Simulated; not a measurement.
Reactions of C$_{2}$H$_{4}$InN, SMILES `C#[C][InH][NH2]`.

Program: an electronic-structure code. Geometries: PBE0-D4/def2-TZVP. ΔE: electronic, gas phase. CCSD(T)/CBS adds triple-zeta CCSD(T) − MP2 to the extrapolated MP2 energy (def2 sets, frozen cores). This one scheme is used for every species, atoms too. Functionals use def2-TZVPP. No spin–orbit coupling; open shells (•) take unrestricted orbitals. Spin–orbit coupling would lower the free atoms: a little for C; strongly for In. Elements past krypton have def2 core potentials. For Br, In outer-core shells are correlated without core-valence functions, so the limit isn't a true one: a few kJ/mol of doubt a bond, and 10 to 20 or more in all where bonds break to atoms. Scalar relativity is left out up to krypton. Each species was taken in one conformer, which may not be the lowest.

| reaction | r2SCAN-D4 (kJ/mol) | CCSD(T)/CBS(def2) (kJ/mol) |
| --- | --- | --- |
| `C#[C][InH][NH2]` + `CNCN` → `C#CN(C)CN` + `[NH2][InH2]` | 49 | 72 |
| `C#[C][InH][NH2]` → 2 C• + 4 H• + In• + N• | 2755 | 2779 |
| `C#[C][InH][NH2]` + `[CH3][AlH][OH]` → `C#C[O][AlH][CH3]` + `[NH2][InH2]` | 92 | 118 |
| `C#[C][InH][NH2]` + H₂ → `C#[C][InH2]` + NH₃ | -1 | 5 |
| `C#[C][InH][NH2]` + HCl → `[NH2][InH][Cl]` + `C#C` | -100 | -94 |
| `C#[C][InH][NH2]` + H₂ → `[NH2][InH2]` + `C#C` | 10 | 15 |
| `C#[C][InH][NH2]` + H₂O → `[NH2][InH][OH]` + `C#C` | -4 | 0 |
| `C#[C][InH][NH2]` + HCl → `C#[C][InH][Cl]` + NH₃ | -111 | -105 |
| `C#[C][InH][NH2]` + HBr → `[NH2][InH][Br]` + `C#C` | -117 | -113 |
| `C#[C][InH][NH2]` + NH₃ → `[NH2][InH][NH2]` + `C#C` | 25 | 23 |

Largest T1 diagnostic: 0.016, for `[NH2][InH][OH]`.

Wall-clock times of runs on species here (2 to 14 atoms): PBE0-D4/def2-TZVPP single point (18 runs), 0.05 to 4.5 s each on 2 to 4 threads; r2SCAN-D4/def2-TZVPP single point (18 runs), 0.2 to 7.5 s each on 2 to 4 threads; PBE0-D4/def2-TZVP relaxation (18 runs), 0.15 to 50 s each on 2 to 4 threads; PBE0-D4/def2-TZVP vibrational analysis (17 runs), 0.15 s to 3.7 min each on 2 threads. They ran on various AMD EPYC and Arm Neoverse processors (where recorded). Some hosts were shared with other jobs. The program was a development build.
